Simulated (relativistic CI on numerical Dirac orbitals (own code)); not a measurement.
# Slater and spin-orbit integrals, No76+

Computed by Dirac-Coulomb-Breit CI, KLI orbitals optimised for each configuration, model QED, unscaled Slater integrals (own radial code, finite nucleus).

Slater integrals F^k, G^k are unscaled and averaged over j, outside the closed core [Ne]; ζ comes from projecting the Hamiltonian with its Breit term on Σ l·s of the shell.

- 3s2 3p6 3d8: F^2(3d,3d) = 877300, F^4(3d,3d) = 566200, ζ(3d) = 1.0049e+06 cm⁻¹; <r>(3d) = 0.1161, <r^2>(3d) = 0.01563 (bohr units).
- 3s2 3p5 3d9: ζ(3p) = 8.7607e+06, F^2(3p,3d) = 769190, G^1(3p,3d) = 824830, G^3(3p,3d) = 546420, ζ(3d) = 1.0001e+06 cm⁻¹; <r>(3p) = 0.1261, <r^2>(3p) = 0.01863, <r>(3d) = 0.1162, <r^2>(3d) = 0.01566 (bohr units).
- 3s2 3p4 3d10: F^2(3p,3p) = 754100, ζ(3p) = 8.7606e+06 cm⁻¹; <r>(3p) = 0.1262, <r^2>(3p) = 0.01864 (bohr units).

Question: Give the Racah parameters of the d shell in 3s2 3p6 3d8.

Answer: B = F²/49 − 5F⁴/441 = 11485 cm⁻¹ and C = 35F⁴/441 = 44937 cm⁻¹.

Averages of the first 10 configurations, taken without configuration mixing, which lowers the lowest level and can move excited configurations by several eV; other configurations of the list can lie among them:

| Configuration | Parity | States | Average energy above the lowest level (eV) |
| --- | --- | --- | --- |
| 3s2 3p6 3d8 | even | 45 | 259.3 |
| 3s2 3p5 3d9 | odd | 60 | 1564.3 |
| 3s2 3p4 3d10 | even | 15 | 2881.6 |
| 3s 3p6 3d9 | even | 20 | 3058.3 |
| 3p6 3d10 | even | 1 | 5874.1 |
| 3s 3p5 3d10 | odd | 12 | 4360.4 |
| 3s2 3p6 3d7 4s | even | 240 | 3879.9 |
| 3s2 3p6 3d7 4p | odd | 720 | 4448.9 |
| 3s2 3p4 3d9 4s | even | 300 | 6476.4 |
| 3s2 3p6 3d7 4d | even | 1200 | 4949.7 |

Time and hardware: the run behind this took 1.2 s (wall time) on one thread (processor not recorded).
